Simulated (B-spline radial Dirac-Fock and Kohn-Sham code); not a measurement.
At⁷⁺: eigenvalues, ΔSCF and the reference

System: astatine as At⁷⁺, [Xe] 4f14 5d10.

The density-functional columns are spherical, spin-unpolarised Dirac-Kohn-Sham results without Breit or QED terms: −ε is minus the orbital energy of the initial state and ΔSCF the difference of two total energies. The reference in the last column comes from multi-electron Dirac-Fock with separately optimised hole states, Breit and Lamb-shift corrections added in first order. All numbers are from a radial B-spline solver, in eV; a selection of levels is shown. For the 1s level of heavy atoms much of the gap between ΔSCF and the reference is the Breit and QED part, -558.7 eV here; for other levels the error of the functional can be larger.

```
level   PBE −ε  PBE ΔSCF   LDA −ε  LDA ΔSCF  Dirac-Fock
    K  95759.4   96444.1  95686.4   96368.6     95818.5
   L1  17416.3   17547.4  17405.1   17536.6     17585.9
   L2  16761.1   16931.1  16755.8   16925.9     16875.3
   L3  14161.3   14299.7  14158.7   14297.3     14305.3
   M1   4314.3    4356.0   4311.4    4353.3      4417.3
   M2   4015.4    4060.3   4014.3    4059.3      4098.8
   M3   3429.4    3469.2   3429.0    3468.9      3513.7
   M4   2939.5    2987.0   2939.8    2987.4      3001.1
   M5   2816.2    2861.9   2816.6    2862.4      2880.0
   N1   1082.0    1102.8   1080.7    1101.5      1142.7
   N2    950.5     971.3    949.9     970.7      1002.7
   N3    804.1     823.6    803.4     823.0       855.4
   N4    590.0     609.4    590.1     609.5       628.5
   N5    562.7     581.8    562.7     581.8       601.1
   N6    283.8     302.9    284.4     303.5       302.9
   N7    277.3     296.2    277.9     296.8       296.6
   O1    271.1     283.3    271.5     283.7       294.0
   O2    223.9     235.7    224.4     236.1       242.2
   O3    193.8     204.8    193.9     205.0       212.2
   O4    125.6     135.5    125.9     135.8       134.3
   O5    121.4     131.1    121.7     131.4       130.2
```

Q: Order the estimates of the K (1s) level by their distance from the Dirac-Fock value, nearest first.
A. LDA ΔSCF
B. LDA −ε
C. PBE −ε
D. PBE ΔSCF

A: C (59.2 eV), B (132.1 eV), A (550.1 eV), D (625.5 eV).

An eigenvalue near the reference for a deep level is a cancellation of errors: it lacks relaxation, carries self-interaction and omits Breit and QED terms.

For the outermost level NIST gives 130.1 ± 2.1 eV (theoretical); the differences from it are PBE −ε -8.67, PBE ΔSCF +1.04, LDA −ε -8.44, LDA ΔSCF +1.28, Dirac-Fock +0.07 eV.

Values without a named source are computed, but for edge energies of neutral atoms, which are taken from tables.
